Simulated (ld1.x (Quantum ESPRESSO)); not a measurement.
# Logarithmic derivatives: polonium (Po), TM

- Element: Po (Z = 84)
- Generator: ld1.x (Quantum ESPRESSO) 7.5
- Type: norm-conserving Troullier–Martins (Kleinman–Bylander form)
- Functional: LDA (PZ)
- Relativity: scalar-relativistic
- Frozen core: [Xe] 4f14 5d10
- Valence charge: 6
- Reference configuration: 6s2 6p4
- Partial waves: 6p (bound): rc 1.15 bohr; 6s (bound): rc 1.35 bohr
- Local potential: the s channel
- Core correction: none

The phase is arctan(r·u′/u) with u = r·R(r), unwrapped; energies in Ry, scanned from -3 to 5 Ry. A pole is an energy at which the radial function vanishes at the test radius. The pseudo phase is shifted by a multiple of π to meet the all-electron one at the reference energy, and phase errors are pseudo minus all-electron; the curves can meet again beyond the range given. Levels narrower than the energy grid can be missing from the lists of poles.

Q: For each channel, where are the poles, and over which energies does the pseudopotential scatter like the atom?

A:

```
channel  radius (bohr)  reference energy (Ry)  poles, all-electron  poles, pseudo  unbroken range about the reference energy with phases within 0.05 rad  phase error 1 Ry above the reference energy (rad)
      s           1.49                  -1.26                 none           0.03                                                             below -0.7                                             -0.450
      p           1.49                  -0.43                 none           none                                                              below 2.3                                             +0.005
```

An occupied level of the Bessel-basis test differs from the generator's by 0.27 Ry, so cutoffs and ghosts were not judged.

Phases in the p channel:

```
E (Ry)  all-electron  pseudo
 -3.00         1.370   1.409
 -2.76         1.360   1.391
 -2.52         1.351   1.374
 -2.28         1.342   1.359
 -2.04         1.332   1.344
 -1.80         1.322   1.331
 -1.56         1.312   1.318
 -1.32         1.301   1.305
 -1.08         1.290   1.292
 -0.84         1.278   1.279
 -0.60         1.266   1.266
 -0.36         1.253   1.253
 -0.12         1.239   1.239
  0.12         1.224   1.225
  0.36         1.208   1.210
  0.60         1.190   1.195
  0.84         1.171   1.179
  1.08         1.150   1.162
  1.32         1.128   1.143
  1.56         1.102   1.124
  1.80         1.074   1.103
  2.04         1.043   1.080
  2.28         1.007   1.055
  2.52         0.967   1.028
  2.76         0.921   0.999
  3.00         0.868   0.966
  3.24         0.807   0.930
  3.48         0.736   0.891
  3.72         0.654   0.846
  3.96         0.558   0.797
  4.20         0.447   0.741
  4.44         0.321   0.679
  4.68         0.181   0.610
  4.92         0.031   0.531
```

Cost: the run behind this needed 5.1 s (wall time) on one thread (processor not recorded).
